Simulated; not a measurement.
Reactions of AlH5O2Si (`[OH][AlH][SiH2]O`).

Program: an electronic-structure code. Geometries: PBE0-D4/def2-TZVP. ΔE: electronic, gas phase. CCSD(T)/CBS adds triple-zeta CCSD(T) − MP2 to the extrapolated MP2 energy (def2 sets, frozen cores). This one scheme is used for every species. Double bonds are as drawn, so ΔE can hold a change between cis and trans. def2 core potentials past Kr. For Ge, I, Sb outer-core shells are correlated without core-valence functions, which leaves a few kJ/mol of doubt a bond. Scalar relativity is left out up to krypton. One conformer a species, not always the lowest.

Question: Order these by ΔE at CCSD(T)/CBS, lowest first. (An estimate is asked.)
A. `[OH][AlH][SiH2]O` + `CC(O)=S` → `CC(=S)O[SiH2]O` + `[OH][AlH2]`
B. `[OH][AlH][SiH2]O` + `N=CI` → `[OH][AlH][I]` + `N=C[SiH2]O`
C. `[OH][AlH][SiH2]O` + `[Cl][SbH2]` → `[OH][AlH][SbH][Cl]` + silanol
D. `[OH][AlH][SiH2]O` + HCl → `[OH][AlH][Cl]` + silanol
E. `[OH][AlH][SiH2]O` + `CN[SiH](S)Cl` → `O[SiH2][SiH](S)Cl` + `C[NH][AlH][OH]`
F. `[OH][AlH][SiH2]O` + `[OH][GeH2][OH]` → `O[SiH2][O][GeH2][OH]` + `[OH][AlH2]`
G. `[OH][AlH][SiH2]O` + `C/C=C(\N)F` → `O[SiH2][AlH][F]` + `C/C=C(\N)O`
H. `[OH][AlH][SiH2]O` + `C[SiH](C)OP` → `[CH3][Al]([OH])[SiH2]O` + `C[SiH2]OP`

Answer: B (-212.0 kJ/mol), D (-183.2 kJ/mol), F (-143.7 kJ/mol), A (-90.0 kJ/mol), C (-77.7 kJ/mol), G (-61.7 kJ/mol), E (-29.4 kJ/mol), H (+3.2 kJ/mol).

Largest T1 diagnostic: 0.017, for `CC(O)=S`.

Wall times of runs on species here (2 to 14 atoms): PBE0-D4/def2-TZVP relaxation (23 runs), 0.65 to 85 s each on 2 to 4 threads, plus one NVIDIA H100 GPU for 2 of the runs; PBE0-D4/def2-TZVP vibrational analysis (15 runs), 1.5 s to 2.8 min each on 2 to 4 threads. They ran on various AMD EPYC, Arm Neoverse and Intel Xeon processors (where recorded). Some hosts and some GPUs were shared with other jobs. The program was a development build.
